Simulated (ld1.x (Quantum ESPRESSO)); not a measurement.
**Scattering properties, PAW potential for tin (Sn)**

```
Element                 : Sn (Z = 50)
Generator               : ld1.x (Quantum ESPRESSO) 7.5
Type                    : PAW
Functional              : BLYP
Relativity              : scalar-relativistic
Frozen core             : [Kr] 4d10
Valence charge          : 4
Reference configuration : 5s2 5p2
Partial waves           : 5s (bound): rcut 1.75, rcutus 2.10 bohr; 5s channel at 1.8 Ry: rcut 1.75, rcutus 2.10 bohr; 5p (bound): rcut 1.50, rcutus 2.05 bohr; 5p channel at 0.6 Ry: rcut 1.50, rcutus 2.05 bohr
Local potential         : all-electron potential smoothed inside 1.95 bohr (lloc = -1)
Core correction         : Bessel-smoothed model core inside 1.00 bohr
Augmentation charge     : PSQ, inside the norm-conserving radii
```

The phase is arctan(r·u′/u) with u = r·R(r), unwrapped; energies in Ry, scanned from -3 to 5 Ry. A pole is an energy at which the radial function vanishes at the test radius. The pseudo phase is shifted by a multiple of π to meet the all-electron one at the reference energy, and phase errors are pseudo minus all-electron; the curves can meet again beyond the range given. Levels narrower than the energy grid can be missing from the lists of poles.

```json
{"channel": "s", "radius (bohr)": "2.30", "reference energy (Ry)": "-0.77", "poles, all-electron": "1.73", "poles, pseudo": "1.73, 3.79", "unbroken range about the reference energy with phases within 0.05 rad": "below 3.7", "phase error 1 Ry above the reference energy (rad)": "-0.000"}
{"channel": "p", "radius (bohr)": "2.30", "reference energy (Ry)": "-0.26", "poles, all-electron": "3.29", "poles, pseudo": "1.77, 3.47", "unbroken range about the reference energy with phases within 0.05 rad": "below 1.7", "phase error 1 Ry above the reference energy (rad)": "-0.000"}
```

Phases in the s channel:

| E (Ry) | all-electron | pseudo |
| --- | --- | --- |
| -3.00 | 1.207 | 1.206 |
| -2.76 | 1.175 | 1.174 |
| -2.52 | 1.134 | 1.133 |
| -2.28 | 1.080 | 1.080 |
| -2.04 | 1.007 | 1.007 |
| -1.80 | 0.902 | 0.902 |
| -1.56 | 0.743 | 0.743 |
| -1.32 | 0.490 | 0.490 |
| -1.08 | 0.100 | 0.100 |
| -0.84 | -0.375 | -0.375 |
| -0.60 | -0.769 | -0.769 |
| -0.36 | -1.025 | -1.025 |
| -0.12 | -1.186 | -1.186 |
| 0.12 | -1.293 | -1.293 |
| 0.36 | -1.368 | -1.368 |
| 0.60 | -1.423 | -1.423 |
| 0.84 | -1.466 | -1.466 |
| 1.08 | -1.501 | -1.501 |
| 1.32 | -1.530 | -1.530 |
| 1.56 | -1.555 | -1.555 |
| 1.80 | -1.577 | -1.577 |
| 2.04 | -1.596 | -1.596 |
| 2.28 | -1.615 | -1.615 |
| 2.52 | -1.632 | -1.632 |
| 2.76 | -1.649 | -1.649 |
| 3.00 | -1.665 | -1.666 |
| 3.24 | -1.682 | -1.684 |
| 3.48 | -1.699 | -1.704 |
| 3.72 | -1.717 | -1.762 |
| 3.96 | -1.736 | -4.860 |
| 4.20 | -1.757 | -4.888 |
| 4.44 | -1.780 | -4.912 |
| 4.68 | -1.807 | -4.939 |
| 4.92 | -1.838 | -4.969 |

The calculation behind this took 1 s of wall time on one thread (processor not recorded).
